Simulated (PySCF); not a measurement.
The PySCF input:
```python
from pyscf import gto, scf, ci

mol = gto.M(
    atom='''
B    -0.000000    0.000000   -0.000000
F    -0.006598    1.300362   -0.000881
F     1.129442   -0.644465    0.003252
F    -1.122844   -0.655897   -0.002371
''',
    basis='6-31g',
    charge=0,
    spin=0,
    verbose=5,
)

mf = scf.RHF(mol)
mf.kernel()

myci = ci.CISD(mf)
myci.kernel()
print('E(CISD) = %.10f' % myci.e_tot)
mf.analyze()
```

**Question.** What nuclear repulsion energy does CISD/6-31G (PySCF) give?

**Answer.** 112.0292 Eh

**Question.** What number of basis functions does CISD/6-31G give?

**Answer.** 36

**Question.** What SCF-reference HOMO energy does CISD/6-31G give?

**Answer.** -18.27 eV

**Question.** Predict the total energy from CISD/6-31G.

**Answer.** -323.4615 Eh

**Question.** Give the SCF-reference HOMO-LUMO gap at the level CISD/6-31G.

**Answer.** 22.90 eV
